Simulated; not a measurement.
Calculated with an electronic-structure code (gas phase, PBE0-D4/def2-TZVP geometries, no zero-point term in ΔE). CCSD(T)/CBS adds triple-zeta CCSD(T) − MP2 to the extrapolated MP2 energy (def2 sets, frozen cores). This one scheme is used for every species. Double bonds are as drawn, so ΔE can hold a change between cis and trans. Functionals use def2-TZVPP. HSE06 is defined as in plane-wave codes. Triplets are unrestricted, without spin–orbit coupling. One conformer a species, not always the lowest.

Consider the formal loss of a carbene: `FC/C=C/C(F)F` → `F/C=C/C(F)F` + `[CH2]` (triplet).

`FC/C=C/C(F)F`:

Cartesian coordinates in Å:
```
F 1.211 1.791 1.244
C 1.149 1.570 -0.112
C 0.300 0.400 -0.447
C -0.319 -0.354 0.446
C -1.167 -1.522 0.085
F -1.135 -1.776 -1.247
F -0.712 -2.638 0.722
H 0.754 2.477 -0.586
H 2.170 1.417 -0.479
H 0.208 0.177 -1.506
H -0.241 -0.146 1.507
H -2.217 -1.394 0.372
```

`F/C=C/C(F)F`:

```xyz
9

F     2.438   -0.730    0.276
C     1.128   -0.580    0.444
C     0.403    0.153   -0.379
C    -1.062    0.325   -0.205
F    -1.365    1.648   -0.091
F    -1.504   -0.289    0.921
H     0.747   -1.115    1.305
H     0.859    0.655   -1.224
H    -1.644   -0.066   -1.046
```

`[CH2]` (triplet):

Z-matrix (Å, degrees):
```
C
H 1 1.079
H 1 1.079 2 134.9
```

Problem. Is it downhill or uphill in electronic energy at CCSD(T)/CBS, and by how much? (Best estimate.)

Solution. Computed: Uphill: ΔE = +440.3 kJ/mol.

Problem. What do these levels give: revPBE-D4, B97M-V, ωB97X-V, r2SCAN, HSE06, HF/def2-TZVPP? (Best estimate.)

Solution. The calculation gave: revPBE-D4 427.4, B97M-V 437.8, ωB97X-V 449.4, r2SCAN 412.3, HSE06 430.3, HF/def2-TZVPP 298.3 kJ/mol.

Problem. What do rigid-rotor, harmonic-oscillator terms from PBE0-D4/def2-TZVP frequencies (298.15 K, 1 bar) make of the CCSD(T)/CBS value? (Estimate.)

Solution. Computed: ΔZPE = -29.8 kJ/mol, ΔH = +417.1 kJ/mol, ΔS = 164 J/(mol·K), ΔG = +368.2 kJ/mol. Open shells count their whole term as degenerate.

Largest T1 diagnostic among the species: 0.012.

Leaving LDA and LC-ωPBE aside and taking each functional with its dispersion term where it has one, the values, not all of them listed here, spread over 37.7 kJ/mol, from r2SCAN0-D4 to ωB97X-V. LDA lies +72.5 kJ/mol from PBE without D4. At CCSD(T), def2-SVP lies −17.5 kJ/mol from the extrapolated value and def2-TZVPP −11.7 kJ/mol.

Wall times of runs on species here (3 to 12 atoms): revPBE-D4/def2-TZVPP single point (3 runs), 0.46 to 3.7 s each; PBE-D4/def2-TZVPP single point (3 runs), 0.5 to 4.4 s each; r2SCAN0-D4/def2-TZVPP single point (3 runs), 0.81 to 10 s each; wB97X-V/def2-TZVPP single point (3 runs), 0.96 to 13 s each; PBE0-D4/def2-TZVP relaxation (3 runs), 2.4 to 79 s each; CCSD(T)/def2-TZVPP single point (3 runs), 1 s to 12 min each. They ran on 2 to 4 threads of various AMD EPYC and Arm Neoverse processors. The hosts were shared, so the times are rough. The program was a development build.
